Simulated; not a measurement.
Coulomb parameter of the 5f shell of the protactinium ion Pa3+ in the model configuration [Rn] 5f0.5 6d1.5, as a second difference U = [E(n + 0.25) + E(n - 0.25) - 2 E(n)] / (0.25)^2 with all orbitals relaxed. "Bare": the charge of the atom changes with n. "Screened": the 6d shell takes up the change at fixed total charge, which measures U(5f,5f) + U(6d,6d) - 2 U(5f,6d). All-electron calculation, Dirac Kohn-Sham, PBEsol, spin-unpolarised, spherical densities, point nucleus; open shells are shared between the two j in proportion to 2j + 1. Program: a radial shooting solver on a logarithmic mesh with Libxc functionals.

case                 configuration  E - E(n) (eV)
start             [Rn] 5f0.5 6d1.5          0.000
bare +0.25       [Rn] 5f0.75 6d1.5         -6.886
bare -0.25       [Rn] 5f0.25 6d1.5          7.735
screened +0.25  [Rn] 5f0.75 6d1.25         -1.251
screened -0.25  [Rn] 5f0.25 6d1.75          1.387

U(bare) = 13.576 eV, U(screened by 6d) = 2.166 eV.

Time and hardware: 5 timed runs behind this took 0.34 to 0.37 s of wall time each (median 0.35 s), on one thread of Intel Xeon Platinum 8259CL. The hosts were shared, so the times are rough.
